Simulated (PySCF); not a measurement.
NMR parameters of GeHI3

GeHI3, point group C3v.

Geometry:
```
atom   x (Å)   y (Å)   z (Å)
 Ge1   0.017  -0.025   0.172
  H2   0.014  -0.044   1.706
  I3   2.387  -0.040  -0.651
  I4  -1.146   2.050  -0.622
  I5  -1.198  -2.052  -0.666
```

GIAO calculations in PySCF 2.14.0 with density-fitted response routines on the PBE0-D3(BJ)/def2-SVP structure: isolated species, scalar relativity only through the core potential, equivalent atoms averaged; basis pcSseg-1 (pcSseg-2 on Ge, def2-TZVP on I).

(1) Give the isotropic shieldings (ppm) with B3LYP, PBE, PBE0.

(2) And the chemical shifts, against references computed in the same way?

(3) Which part of the shielding of Ge1 depends on the functional?

## Answers

(1) 
| atoms | environment | B3LYP | PBE | PBE0 |
| --- | --- | --- | --- | --- |
| Ge1 | germanium bonded to 3 I, H | 1108 | 1094 | 1177 |
| H2 | hydrogen on a germanium bonded to 3 I | 23.53 | 22.87 | 23.45 |
| HOMO–LUMO gap (eV) | – | 4.46 | 3.09 | 4.96 |

(2) 
| atoms | nucleus, reference | B3LYP | PBE | PBE0 |
| --- | --- | --- | --- | --- |
| H2 | $^{1}$H, TMS | 7.85 | 8.33 | 7.82 |

(3) Diamagnetic: B3LYP 2753, PBE 2754, PBE0 2754 ppm; paramagnetic: B3LYP -1645, PBE -1660, PBE0 -1576 ppm. The diamagnetic part, set mainly by inner electrons, hardly moves; the paramagnetic part goes with low-lying magnetically allowed excitations and carries the spread.

I is described by an effective core potential, so it has no shielding of its own here; spin–orbit effects on the atoms bonded to it, which can be large, are absent, and the values of these neighbours are rough. Relativistic effects, spin–orbit coupling among them, are left out; they matter for Ge and for the light atoms bonded to it.

Run times: 3 timed runs behind this (inputs of 5 atoms) took 88 s to 2.3 min of wall time each, on one thread of Intel Xeon at 2.5 GHz. The hosts were shared with other jobs.
